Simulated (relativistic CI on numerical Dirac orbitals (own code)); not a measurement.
## Level scheme of Es²⁴⁺

Calculated at this level of theory: Dirac-Coulomb-Breit CI, separate exchange-only KLI orbitals for each configuration, QED by a radiative potential, unscaled Slater integrals (own radial code, finite nucleus).

CI space (outside the closed core [Kr] 4d10): 4f¹⁴5s²5p⁶5d⁷, 4f¹⁴5s²5p⁶5d⁶5f, 4f¹⁴5s²5p⁵5d⁸, 4f¹⁴5s²5p⁶5d⁶6s, 4f¹⁴5s²5p⁶5d⁶5g, 4f¹⁴5s5p⁶5d⁸, 4f¹⁴5s²5p⁵5d⁷5f, 4f¹⁴5s²5p⁶5d⁶6p, 4f¹⁴5s²5p⁶5d⁵5f6s, 4f¹⁴5s²5p⁶5d⁵6s6p, 4f¹⁴5s²5p⁵5d⁷5g, 4f¹⁴5s5p⁶5d⁷5f, 4f¹⁴5s²5p⁶5d⁶6d, 4f¹⁴5s²5p⁵5d⁷6s, 4f¹⁴5s²5p⁶5d⁶7s, 4f¹⁴5s²5p⁶5d⁶6f, 4f¹⁴5s²5p⁶5d⁶7p, 4f¹⁴5s²5p⁶5d⁶8s, 4f¹⁴5s²5p⁶5d⁶7f, 4f¹³5s²5p⁶5d⁸, 4f¹⁴5p⁶5d⁸6p, 4f¹⁴5s²5p⁶5d⁵6s², 4f¹⁴5s²5p⁶5d⁴5f6s², 4f¹⁴5s²5p⁶5d⁴5g6s², 4f¹⁴5s²5p⁵5d⁵5f6s², 4f¹⁴5p⁶5d⁹, 4f¹⁴5p⁵5d¹⁰, 4f¹⁴5p⁵5d⁹5f, 4f¹⁴5p⁶5d⁸6s, 4f¹⁴5p⁵5d⁹6s, 4f¹⁴5p⁵5d⁸5f6s. Double excitations out of closed p, d and f shells are left out; levels of such configurations are missing from the list, as are those of other unlisted configurations, and high levels can miss mixing partners. These lack a partner that the ground configuration has and come out too high: 4f¹⁴5s²5p⁵5d⁷5g, 4f¹³5s²5p⁶5d⁸.

The lowest level is 4f¹⁴5s²5p⁶5d⁷ ⁴F9/2, with 59 % of that term; Hund's rules for 4f¹⁴5s²5p⁶5d⁷ give ⁴F with J = 9/2, in agreement.

| No. | Configuration | Term | J | E (cm⁻¹) | % | Next component (%) | Landé g | Lifetime (s) |
| --- | --- | --- | --- | --- | --- | --- | --- | --- |
| 1 | 4f¹⁴5s²5p⁶5d⁷ | ⁴F | 9/2 | 0 | 59 | 35 ²G | 1.229 |  |
| 2 | 4f¹⁴5s²5p⁶5d⁷ | ²P | 3/2 | 26545 | 49 | 27 ²D | 1.218 |  |
| 3 | 4f¹⁴5s²5p⁶5d⁷ | ²D | 5/2 | 43985 | 48 | 25 ⁴P | 1.229 | 6.03e-01 |
| 4 | 4f¹⁴5s²5p⁶5d⁷ | ⁴F | 7/2 | 125222 | 85 | 13 ²G | 1.190 | 1.96e-05 |
| 5 | 4f¹⁴5s²5p⁶5d⁷ | ²H | 9/2 | 140861 | 36 | 35 ⁴F | 1.114 | 3.15e-05 |
| 6 | 4f¹⁴5s²5p⁶5d⁷ | ⁴P | 3/2 | 146192 | 36 | 31 ⁴F | 1.025 | 2.34e-05 |
| 7 | 4f¹⁴5s²5p⁶5d⁷ | ⁴P | 5/2 | 148859 | 58 | 23 ⁴F | 1.382 | 4.03e-05 |
| 8 | 4f¹⁴5s²5p⁶5d⁷ | ⁴P | 1/2 | 153859 | 51 | 48 ²P | 1.704 | 2.81e-05 |
| 9 | 4f¹⁴5s²5p⁶5d⁷ | ²H | 11/2 | 158232 | 99 | 1 4f¹⁴5s²5p⁵5d⁷5f ²H | 1.089 | 3.56e-04 |
| 10 | 4f¹⁴5s²5p⁶5d⁷ | ²F | 7/2 | 171757 | 52 | 44 ²G | 1.031 | 1.41e-04 |
| 11 | 4f¹⁴5s²5p⁶5d⁷ | ²F | 5/2 | 180432 | 62 | 31 ²D | 0.996 | 7.92e-05 |
| 12 | 4f¹⁴5s²5p⁶5d⁷ | ²D | 3/2 | 221822 | 86 | 8 ⁴F | 0.795 | 4.22e-05 |
| 13 | 4f¹⁴5s²5p⁶5d⁷ | ⁴F | 5/2 | 268560 | 61 | 34 ²D | 1.101 | 9.74e-06 |
| 14 | 4f¹⁴5s²5p⁶5d⁷ | ⁴P | 3/2 | 275277 | 37 | 32 ⁴F | 1.166 | 1.24e-05 |
| 15 | 4f¹⁴5s²5p⁶5d⁷ | ²H | 9/2 | 287112 | 57 | 37 ²G | 1.004 | 1.84e-05 |
| 16 | 4f¹⁴5s²5p⁶5d⁷ | ²P | 1/2 | 287767 | 51 | 48 ⁴P | 1.628 | 1.58e-05 |
| 17 | 4f¹⁴5s²5p⁶5d⁷ | ²F | 7/2 | 293538 | 45 | 42 ²G | 1.043 | 1.81e-05 |
| 18 | 4f¹⁴5s²5p⁶5d⁷ | ²D | 5/2 | 346439 | 70 | 20 ²F | 1.167 | 1.26e-05 |
| 19 | 4f¹⁴5s²5p⁶5d⁷ | ²D | 3/2 | 427484 | 55 | 23 ⁴F | 0.850 | 6.59e-06 |
| 20 | 4f¹⁴5s²5p⁵5d⁸ | ⁴G° | 11/2 | 1113159 | 87 | 8 ²H° | 1.254 | 1.86e-10 |
| 21 | 4f¹⁴5s²5p⁵5d⁸ | ²D° | 5/2 | 1123433 | 51 | 16 ²F° | 1.191 | 8.55e-11 |
| 22 | 4f¹⁴5s²5p⁵5d⁸ | ⁴F° | 9/2 | 1124294 | 46 | 25 ²G° | 1.237 | 5.49e-11 |
| 23 | 4f¹⁴5s²5p⁵5d⁸ | ²P° | 1/2 | 1134248 | 37 | 24 ²S° | 1.180 | 5.02e-11 |
| 24 | 4f¹⁴5s²5p⁵5d⁸ | ²F° | 7/2 | 1136719 | 48 | 37 ⁴D° | 1.245 | 1.43e-10 |
| 25 | 4f¹⁴5s²5p⁵5d⁸ | ⁴D° | 7/2 | 1148882 | 25 | 18 ²F° | 1.262 | 4.12e-11 |
| 26 | 4f¹⁴5s²5p⁵5d⁸ | ²P° | 3/2 | 1161746 | 22 | 14 ²D° | 1.314 | 4.24e-11 |
| 27 | 4f¹⁴5s²5p⁶5d⁶5f | ⁴G° | 9/2 | 1172495 | 22 | 18 ²H° | 1.088 | 2.42e-10 |
| 28 | 4f¹⁴5s²5p⁶5d⁶5f | ⁴H° | 11/2 | 1177231 | 22 | 21 ⁴G° | 1.179 | 3.89e-10 |
| 29 | 4f¹⁴5s²5p⁵5d⁸ | ²D° | 5/2 | 1180930 | 15 | 15 4f¹⁴5s²5p⁶5d⁶5f ⁴F° | 1.202 | 2.04e-10 |
| 30 | 4f¹⁴5s²5p⁶5d⁶5f | ⁴D° | 3/2 | 1190973 | 26 | 14 ⁶D° | 1.246 | 1.15e-09 |

Energies count from the lowest computed level; ° marks odd parity; lifetimes are radiative, by E1, M1, E2, M2, E3 decay to levels of this space only; some are left blank where a channel outside the calculation adds to the decay or the decay crosses a small, uncertain gap.

The mean weight of the leading LS term, summed over parents, in these 30 levels is 50 %, and that of the leading jj configuration (from the same eigenvectors) 90 %, so jj coupling describes them better and the LS labels are nominal.

At this charge energies of transitions that change n are usually good to better than 1 %, and those within a shell (Δn = 0) to a few per cent. Terms inside the open d or f shell come out 10 to 20 % too wide with unscaled integrals.

LS names give the leading component of a level, which can be under half, so a name can repeat, a term be missing and a line seem to break the LS rules.

Run time: the calculation behind this took 18 s (wall time) on one thread of Intel Xeon 6975P-C (Granite Rapids). The host was shared with other jobs.
